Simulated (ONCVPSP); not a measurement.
**curium: ONCV pseudisation with PBEsol, fully relativistic reference atom.**

- Element: curium (Cm)
- Generator: ONCVPSP 4.0.1
- Type: optimised norm-conserving Vanderbilt (ONCV)
- Functional: PBEsol
- Relativity: fully relativistic
- Frozen core: [Xe] 4f14 5d10
- Valence charge: 18
- Reference configuration: 5f7 6s2 6p6 6d1 7s1 7p1
- Partial waves: 6s+7s: rc 2.30 bohr, ncon 4, nbas 8, qcut 5.8 1/bohr, 3 projectors, debl 1.9 Ha; 6p+7p: rc 2.20 bohr, ncon 4, nbas 9, qcut 7.9 1/bohr, 2 projectors; 6d: rc 3.75 bohr, ncon 5, nbas 10, qcut 3.8 1/bohr, 2 projectors, debl 1.9 Ha; 5f: rc 1.00 bohr, ncon 4, nbas 8, qcut 10.8 1/bohr, 1 projector
- Local potential: polynomial inside 0.80 bohr (lpopt 1, dvloc0 3 Ha)
- Core correction: none

Open shells are filled in proportion to 2j + 1.

Question: Does the generator finish with these settings?

Answer: Yes, a potential is produced and its reference levels are reproduced.

Question: Estimate the cutoffs (Ha) at which the residual kinetic energy of the hardest occupied pseudo-wave falls to 1 and 0.1 mHa per electron.

Answer: 176 Ha and 267 Ha.

Question: What does a ghost test show?

Answer: Ghosts flagged at negative energy: s at -370.3 eV, p3/2 at -259.1 eV, p1/2 at -156.3 eV, d3/2 at -341.4 eV; GHOST(+) flagged for d5/2 at 46.3 eV, s at 267.2 eV. A true bound ghost makes a file unfit for plane-wave use.

Question: Which valence shell sets the plane-wave cutoff?

Answer: 5f: 176 Ha for 1 mHa per electron, against 16 Ha for 6p.

Question: Tests: 5f7 6s2 6p6 6d1 7s2 7p0; 5f7 6s2 6p6 6d1 7s1 7p0; 5f7 6s2 6p6 6d1 7s0 7p0; 5f8 6s2 6p6 6d1 7s0 7p0. Which has the largest error in its energy relative to the reference configuration, and how large is it?

Answer: 5f8 6s2 6p6 6d1 7s0 7p0, with -11 meV (all-electron minus pseudo) on +2.31 eV.

Run time: the ONCVPSP run behind this took 13 s of wall time on one thread (processor not recorded).
